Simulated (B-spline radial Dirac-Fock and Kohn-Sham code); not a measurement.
The computed values come from a radial B-spline solver: Dirac-Fock (average of configuration) total-energy differences with a finite nucleus, the Breit interaction including its frequency dependence, and self-energy and vacuum-polarisation corrections. Correlation energy is missing from these numbers.

Question: Identify the element and charge state from the binding energies below (tabulated ground configuration; the least bound level is included).

```
level  binding energy (eV)
   L3              20332.6
   M3               5553.8
   M4               4914.0
   M5               4677.2
   N1               2241.8
   N4               1415.6
   P1                390.4
```

Answer: Cf¹⁹⁺: Z = 98 with 79 electrons, [Xe] 4f14 5d10 6s1.

Question: Identify the element and charge state from the binding energies below (tabulated ground configuration; the least bound level is included).

```
level  binding energy (eV)
   L1              12799.9
   L2              12297.9
   L3              11254.8
   M1               4522.4
   M2               4308.0
   M3               4067.1
 M4,5               3703.7
```

Answer: Yb⁴⁴⁺: Z = 70 with 26 electrons, [Ar] 3d8.

Question: An atom or ion in its tabulated ground configuration has these computed binding energies (the last is its least bound level). Which is it?

| level | binding energy (eV) |
| --- | --- |
| 2s | 25285.4 |
| 3p1/2 | 6166.4 |
| 3d5/2 | 4148.3 |
| 4d3/2 | 978.4 |
| 4d5/2 | 921.8 |
| 4f5/2 | 531.6 |
| 5f | 20.97 |

Answer: Bk²⁺: Z = 97 with 95 electrons, [Rn] 5f9.
